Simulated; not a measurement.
Results of a calculation; reference values are marked as such.
All-electron atom: the nobelium ion No65+ in [Kr] 4d1 (the NIST ground configuration). Code: a radial shooting solver on a logarithmic mesh with Libxc functionals. Model: scalar-relativistic Kohn-Sham, PBEsol, spin-polarised, spherical densities, finite nucleus; open shells are filled with parallel spins first (spin-orbit coupling, left out, can overturn this in heavy ions); Fermi nuclear charge, rms radius 5.9 fm (estimated from 0.836 A^(1/3) + 0.57 fm).

Unscreened Slater integrals over Kohn-Sham orbitals (eV). They are taken over the spin-up orbitals.

integral,value
"F0(4d,4d)",93.084
"F2(4d,4d)",47.119
"F4(4d,4d)",32.175
"F0(4d,4p)",92.448
"F2(4d,4p)",46.913
"G1(4d,4p)",57.927
"G3(4d,4p)",37.268
"F0(4d,4s)",95.235
"G2(4d,4s)",47.149
"F0(4d,3d)",118.46
"F2(4d,3d)",36.658
"F4(4d,3d)",18.737
"G0(4d,3d)",11.481
"G2(4d,3d)",14.992
"G4(4d,3d)",11.920
"F0(4p,4p)",92.157
"F2(4p,4p)",47.546
"F0(4p,4s)",94.813
"G1(4p,4s)",62.603
"F0(4p,3d)",116.29
"F2(4p,3d)",34.528
"G1(4p,3d)",11.122
"G3(4p,3d)",11.374
"F0(4s,4s)",97.884
"F0(4s,3d)",121.57
"G2(4s,3d)",12.479
"F0(3d,3d)",207.13
"F2(3d,3d)",106.30
"F4(3d,3d)",68.579

Derived for the open shells (J is the average intra-shell exchange parameter used in DFT+U). 4d: Racah B = F2/49 - 5 F4/441 = 0.5968 eV, C = 35 F4/441 = 2.554 eV, C/B = 4.28, F4/F2 = 0.683, J = (F2 + F4)/14 = 5.664 eV.

The run behind this took 0.22 s of wall time on one thread (processor not recorded).
